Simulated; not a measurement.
Pt4+, configuration [Xe] 4f14 5d4 6s2 (not the ground configuration). All-electron calculation, Dirac Kohn-Sham, LDA (Slater exchange, Perdew-Wang correlation), spin-unpolarised, spherical densities, finite nucleus; open shells fill j = l - 1/2 first; Fermi nuclear charge, rms radius 5.427 fm. Program: a radial shooting solver on a logarithmic mesh with Libxc functionals.

Normalised radial functions P(r) = r R(r) (large component), r in bohr:

r	5s1/2
0.002839	0.1588
0.003817	0.1839
0.005132	0.2046
0.006899	0.2146
0.00935	0.2035
0.01257	0.1600
0.0169	0.0739
0.02272	-0.0554
0.03055	-0.2055
0.04108	-0.3179
0.05567	-0.3011
0.07485	-0.0887
0.1006	0.2555
0.1353	0.4744
0.1819	0.2671
0.2446	-0.3170
0.3314	-0.6913
0.4456	-0.2735
0.5991	0.6422
0.8055	1.2163
1.083	1.0521
1.468	0.5165
1.973	0.1482
2.653	0.0222
3.567	0.0014
4.795	0.0000
6.447	0.0000

5s1/2: eigenvalue -160.28 eV, 4 radial nodes at r = 0.0202, 0.0812, 0.210, 0.489 bohr, <r> = 0.941 bohr, 90 % of the charge inside 1.34 bohr.

The calculation behind this needed 0.17 s of wall time on one thread (processor not recorded).
